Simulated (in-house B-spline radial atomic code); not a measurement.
Ionisation energies along the 69-electron series, configuration [Xe] 4f14 5d1, as differences of self-consistent energies. Dirac energy differences include first-order Breit, QED and recoil terms. NIST's values go from ground level to ground level; the uncertainty of those that are theory runs from under 0.1 % in few-electron ions to several per cent in heavy many-electron ones. Computed with an all-electron radial atomic-structure program (B-spline basis): Dirac-Hartree-Fock, average of the configuration, finite nuclei.

```json
{"ion": "Hf3+", "configuration after": "[Xe] 4f14", "ionisation energy (eV)": "32.0", "IE/(q+1)² (eV)": "1.998", "Breit and QED recoil part (eV)": "0.010016", "tabulated value (eV)": "33.37", "computed minus tabulated (eV)": "-1.4"}
{"ion": "Ta4+", "configuration after": "[Xe] 4f14", "ionisation energy (eV)": "?", "IE/(q+1)² (eV)": "?", "Breit and QED recoil part (eV)": "?", "tabulated value (eV)": "?", "computed minus tabulated (eV)": "?"}
{"ion": "W5+", "configuration after": "[Xe] 4f14", "ionisation energy (eV)": "?", "IE/(q+1)² (eV)": "?", "Breit and QED recoil part (eV)": "?", "tabulated value (eV)": "?", "computed minus tabulated (eV)": "?"}
{"ion": "Re6+", "configuration after": "[Xe] 4f14", "ionisation energy (eV)": "80.8", "IE/(q+1)² (eV)": "1.6486", "Breit and QED recoil part (eV)": "0.0031496", "tabulated value (eV)": "82.71", "computed minus tabulated (eV)": "-1.9"}
{"ion": "Os7+", "configuration after": "[Xe] 4f14", "ionisation energy (eV)": "100.0", "IE/(q+1)² (eV)": "1.5624", "Breit and QED recoil part (eV)": "-0.0015832", "tabulated value (eV)": "102.02", "computed minus tabulated (eV)": "-2.0"}
{"ion": "Ir8+", "configuration after": "[Xe] 4f14", "ionisation energy (eV)": "120.6", "IE/(q+1)² (eV)": "1.4884", "Breit and QED recoil part (eV)": "-0.0074153", "tabulated value (eV)": "122.7", "computed minus tabulated (eV)": "-2.1"}
{"ion": "Pt9+", "configuration after": "[Xe] 4f14", "ionisation energy (eV)": "142.5", "IE/(q+1)² (eV)": "1.4246", "Breit and QED recoil part (eV)": "-0.014343", "tabulated value (eV)": "144.9", "computed minus tabulated (eV)": "-2.4"}
{"ion": "Au10+", "configuration after": "[Xe] 4f14", "ionisation energy (eV)": "165.7", "IE/(q+1)² (eV)": "1.3691", "Breit and QED recoil part (eV)": "-0.02237", "tabulated value (eV)": "168.2", "computed minus tabulated (eV)": "-2.5"}
{"ion": "Hg11+", "configuration after": "[Xe] 4f14", "ionisation energy (eV)": "190.1", "IE/(q+1)² (eV)": "1.3204", "Breit and QED recoil part (eV)": "-0.03151", "tabulated value (eV)": "192.7", "computed minus tabulated (eV)": "-2.6"}
{"ion": "Tl12+", "configuration after": "[Xe] 4f14", "ionisation energy (eV)": "215.9", "IE/(q+1)² (eV)": "1.2773", "Breit and QED recoil part (eV)": "-0.041786", "tabulated value (eV)": "218.3", "computed minus tabulated (eV)": "-2.4"}
{"ion": "Pb13+", "configuration after": "[Xe] 4f14", "ionisation energy (eV)": "242.8", "IE/(q+1)² (eV)": "1.239", "Breit and QED recoil part (eV)": "-0.053216", "tabulated value (eV)": "245.1", "computed minus tabulated (eV)": "-2.3"}
{"ion": "Bi14+", "configuration after": "[Xe] 4f14", "ionisation energy (eV)": "271.0", "IE/(q+1)² (eV)": "1.2046", "Breit and QED recoil part (eV)": "-0.065832", "tabulated value (eV)": "272.6", "computed minus tabulated (eV)": "-1.6"}
{"ion": "Po15+", "configuration after": "[Xe] 4f14", "ionisation energy (eV)": "300.5", "IE/(q+1)² (eV)": "1.1737", "Breit and QED recoil part (eV)": "-0.079662", "tabulated value (eV)": "304", "computed minus tabulated (eV)": "-3.5"}
{"ion": "At16+", "configuration after": "[Xe] 4f14", "ionisation energy (eV)": "331.1", "IE/(q+1)² (eV)": "1.1456", "Breit and QED recoil part (eV)": "-0.094736", "tabulated value (eV)": "335", "computed minus tabulated (eV)": "-3.9"}
{"ion": "Rn17+", "configuration after": "[Xe] 4f14", "ionisation energy (eV)": "?", "IE/(q+1)² (eV)": "?", "Breit and QED recoil part (eV)": "?", "tabulated value (eV)": "?", "computed minus tabulated (eV)": "?"}
{"ion": "Fr18+", "configuration after": "[Xe] 4f14", "ionisation energy (eV)": "395.9", "IE/(q+1)² (eV)": "1.0968", "Breit and QED recoil part (eV)": "-0.12871", "tabulated value (eV)": "400", "computed minus tabulated (eV)": "-4.1"}
{"ion": "Ra19+", "configuration after": "[Xe] 4f14", "ionisation energy (eV)": "430.1", "IE/(q+1)² (eV)": "1.0753", "Breit and QED recoil part (eV)": "-0.14769", "tabulated value (eV)": "435", "computed minus tabulated (eV)": "-4.9"}
{"ion": "Ac20+", "configuration after": "[Xe] 4f14", "ionisation energy (eV)": "465.5", "IE/(q+1)² (eV)": "1.0556", "Breit and QED recoil part (eV)": "-0.16804", "tabulated value (eV)": "470", "computed minus tabulated (eV)": "-4.5"}
{"ion": "Th21+", "configuration after": "[Xe] 4f14", "ionisation energy (eV)": "502.1", "IE/(q+1)² (eV)": "1.0374", "Breit and QED recoil part (eV)": "-0.18979", "tabulated value (eV)": "508", "computed minus tabulated (eV)": "-5.9"}
{"ion": "Pa22+", "configuration after": "[Xe] 4f14", "ionisation energy (eV)": "539.8", "IE/(q+1)² (eV)": "1.0205", "Breit and QED recoil part (eV)": "-0.21297", "tabulated value (eV)": "546", "computed minus tabulated (eV)": "-6.2"}
{"ion": "U23+", "configuration after": "[Xe] 4f14", "ionisation energy (eV)": "578.7", "IE/(q+1)² (eV)": "1.0047", "Breit and QED recoil part (eV)": "-0.23764", "tabulated value (eV)": "585", "computed minus tabulated (eV)": "-6.3"}
```

**Question.** Fill in the row of Ta4+.

**Answer.** ionisation energy (eV): 46.7; IE/(q+1)² (eV): 1.8673; Breit and QED recoil part (eV): 0.0090918; tabulated value (eV): 48.272; computed minus tabulated (eV): -1.6.

**Question.** Fill in the row of W5+.

**Answer.** ionisation energy (eV): 63.0; IE/(q+1)² (eV): 1.7498; Breit and QED recoil part (eV): 0.0067334; tabulated value (eV): 64.77; computed minus tabulated (eV): -1.8.

**Question.** Fill in the row of Rn17+.

**Answer.** ionisation energy (eV): 362.9; IE/(q+1)² (eV): 1.1201; Breit and QED recoil part (eV): -0.11108; tabulated value (eV): 367; computed minus tabulated (eV): -4.1.

Where a p, d or f electron is removed, the computed value is a mean over both j, so part of the spin-orbit splitting enters the gap to the tabulated one, beside averaging over terms, missing correlation and the tabulated value's own uncertainty.

Time and hardware: 42 timed runs behind this took 0.95 to 2.4 s of wall time each (median 1.4 s), on one thread (processor not recorded).
